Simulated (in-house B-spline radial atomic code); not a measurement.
Configurations of Es IX (Es8+), with energies counted from [Rn] (5f5/2)5. Method: Dirac-Hartree-Fock, average of each configuration as written, Fermi nucleus of rms radius 5.85048 fm. Calculated with a radial B-spline atomic code at the basis-set limit. Energies include first-order Breit, QED and recoil terms.

Occupations are held fixed; configurations that lie above the ionisation limit could autoionise.

```csv
configuration,E - E(ref) (eV),highest orbital,its <r> (bohr)
[Xe] 4f14 5d10 (5f5/2)3 (5f7/2)2 6s2 (6p1/2)2 (6p3/2)3 7s1,56.282,7s1/2,2.268
[Xe] 4f14 5d10 (5f5/2)1 (5f7/2)4 6s2 (6p1/2)2 (6p3/2)3 (10d5/2)1,125.48,10d5/2,9.337
[Xe] 4f14 5d10 (5f7/2)5 6s2 (6p1/2)1 (6p3/2)4 (6g9/2)1,132.19,6g9/2,4.079
[Xe] 4f14 (5d3/2)3 (5d5/2)6 (5f5/2)5 6s2 6p6 (9p3/2)1,259.92,9p3/2,6.079
[Xe] 4f14 (5d3/2)4 (5d5/2)5 (5f5/2)4 (5f7/2)1 6s2 6p6 (10g9/2)1,261.13,10g9/2,14.19
```

(1) Order these further configurations by energy, lowest first.
A. [Rn] (5f5/2)1 (5f7/2)4
B. [Xe] 4f14 5d10 (5f5/2)3 (5f7/2)2 6s2 (6p1/2)2 (6p3/2)3 (8d3/2)1
C. [Rn] (5f5/2)2 (5f7/2)3
D. [Xe] 4f14 5d10 (5f5/2)5 6s2 (6p1/2)1 (6p3/2)4 8s1
E. [Rn] (5f5/2)3 (5f7/2)2

(2) How far above the reference does [Xe] 4f14 (5d3/2)3 (5d5/2)6 (5f5/2)5 6s2 6p6 8s1 lie?

## Answers

(1) E (7.2255 eV), C (9.7246 eV), A (11.48 eV), B (103.89 eV), D (104.35 eV).

(2) 239.06 eV; its least bound orbital is 8s1/2 with <r> = 3.678 bohr.

Cost: 12 timed runs behind this needed 1.6 to 2.1 s of wall time each (median 1.7 s), on one thread (processor not recorded).
